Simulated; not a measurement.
Program: an electronic-structure code.

Input:

```yaml
crystal:
  lattice:
    - [5.048742, 0.0, 0.0]
    - [2.524371, 4.372339, 0.0]
    - [0.0, 0.0, 15.676426]
  atoms:
    - { symbol: H, position: [0.1666667, 0.1666667, 0.0637901] }
    - { symbol: H, position: [0.6666667, 0.1666667, 0.0637901] }
    - { symbol: H, position: [0.1666667, 0.6666667, 0.0637901] }
    - { symbol: H, position: [0.6666667, 0.6666667, 0.0637901] }
    - { symbol: C, position: [0.1666667, 0.1666667, 0.1339591] }
    - { symbol: C, position: [0.6666667, 0.1666667, 0.1339591] }
    - { symbol: C, position: [0.1666667, 0.6666667, 0.1339591] }
    - { symbol: C, position: [0.6666667, 0.6666667, 0.1339591] }
    - { symbol: C, position: [-0.1666667, 0.3333333, 0.1668292] }
    - { symbol: C, position: [0.3333333, 0.3333333, 0.1668292] }
    - { symbol: C, position: [-0.1666667, 0.8333333, 0.1668292] }
    - { symbol: C, position: [0.3333333, 0.8333333, 0.1668292] }
    - { symbol: C, position: [-0.16648791, 0.33300723, 0.26705324] }
    - { symbol: C, position: [0.33337161, 0.33331545, 0.27226707] }
    - { symbol: C, position: [-0.16648847, 0.83348242, 0.2670537] }
    - { symbol: C, position: [0.33301996, 0.83349098, 0.26704216] }
    - { symbol: C, position: [4.73e-06, 3.8e-07, 0.28945621], spin: 0.3 }
    - { symbol: C, position: [0.50009112, -0.00015712, 0.2972517] }
    - { symbol: C, position: [-9.713e-05, 0.50004954, 0.29724675] }
    - { symbol: C, position: [0.50009138, 0.50006812, 0.29725161] }
    - { symbol: Ga, position: [0.66667226, 0.66666464, 0.39650359] }
magnetization:
  spin_polarized: true
basis:
  ecutwfc: 420.0
kpoints:
  mp_grid: { grid: [3, 3, 1] }
hamiltonian:
  xc: pbe
  dispersion: d3bj
  pseudopotentials: { kind: paw, paw: { folder: soft_1 } }
scf:
  occupations: { method: gaussian, width: 0.05 }
  lower_state_search: "off"
  max_iter: 56
neb:
  images: 7
  f_tol: 0.05
  initial_path: idpp
  max_iterations: 8
  constraints: [{ sites: [0, 1, 2, 3, 4, 5, 6, 7, 8, 9, 10, 11] }]
  final_atoms:
    - { symbol: H, position_ang: [0.1666667, 0.1666667, 0.0637901] }
    - { symbol: H, position_ang: [0.6666667, 0.1666667, 0.0637901] }
    - { symbol: H, position_ang: [0.1666667, 0.6666667, 0.0637901] }
    - { symbol: H, position_ang: [0.6666667, 0.6666667, 0.0637901] }
    - { symbol: C, position_ang: [0.1666667, 0.1666667, 0.1339591] }
    - { symbol: C, position_ang: [0.6666667, 0.1666667, 0.1339591] }
    - { symbol: C, position_ang: [0.1666667, 0.6666667, 0.1339591] }
    - { symbol: C, position_ang: [0.6666667, 0.6666667, 0.1339591] }
    - { symbol: C, position_ang: [-0.1666667, 0.3333333, 0.1668292] }
    - { symbol: C, position_ang: [0.3333333, 0.3333333, 0.1668292] }
    - { symbol: C, position_ang: [-0.1666667, 0.8333333, 0.1668292] }
    - { symbol: C, position_ang: [0.3333333, 0.8333333, 0.1668292] }
    - { symbol: C, position_ang: [-0.16698001, 0.33349096, 0.26704216] }
    - { symbol: C, position_ang: [0.33351156, 0.3334824, 0.2670537] }
    - { symbol: C, position_ang: [-0.16662836, 0.83331543, 0.27226707] }
    - { symbol: C, position_ang: [0.33351212, 0.83300721, 0.26705324] }
    - { symbol: C, position_ang: [9.141e-05, 6.81e-05, 0.29725161] }
    - { symbol: C, position_ang: [0.4999029, 4.952e-05, 0.29724675] }
    - { symbol: C, position_ang: [9.115e-05, 0.49984286, 0.2972517] }
    - { symbol: C, position_ang: [0.50000476, 0.50000036, 0.28945621] }
    - { symbol: Ga, position_ang: [1.16667229, 0.16666462, 0.39650359] }
  order_check: true
```

Command:

```bash
$ dft run input.yaml --threads 2 --pin off --max-ram 5120MiB --backend cpu --events-out ev --progress --plain --runs-dir out
```

Question: What happens when this is run?

Answer: The input was rejected before any iteration.

```
Error: 21 input errors — fix all and re-run
  1. invalid value for `neb.final_atoms`: atom 0 takes position alone, and under basis.gaussian position_ang alone
  2. invalid value for `neb.final_atoms`: atom 1 takes position alone, and under basis.gaussian position_ang alone
  3. invalid value for `neb.final_atoms`: atom 2 takes position alone, and under basis.gaussian position_ang alone
  4. invalid value for `neb.final_atoms`: atom 3 takes position alone, and under basis.gaussian position_ang alone
  5. invalid value for `neb.final_atoms`: atom 4 takes position alone, and under basis.gaussian position_ang alone
  6. invalid value for `neb.final_atoms`: atom 5 takes position alone, and under basis.gaussian position_ang alone
  7. invalid value for `neb.final_atoms`: atom 6 takes position alone, and under basis.gaussian position_ang alone
[...]
 19. invalid value for `neb.final_atoms`: atom 18 takes position alone, and under basis.gaussian position_ang alone
 20. invalid value for `neb.final_atoms`: atom 19 takes position alone, and under basis.gaussian position_ang alone
 21. invalid value for `neb.final_atoms`: atom 20 takes position alone, and under basis.gaussian position_ang alone
```

Timing: the PBE-D3(BJ) path search behind this (21 atoms in its input) lasted 0.02 s of wall time on 2 threads of Intel Xeon 6975P-C (Granite Rapids). The host was shared, and the program was a development build.
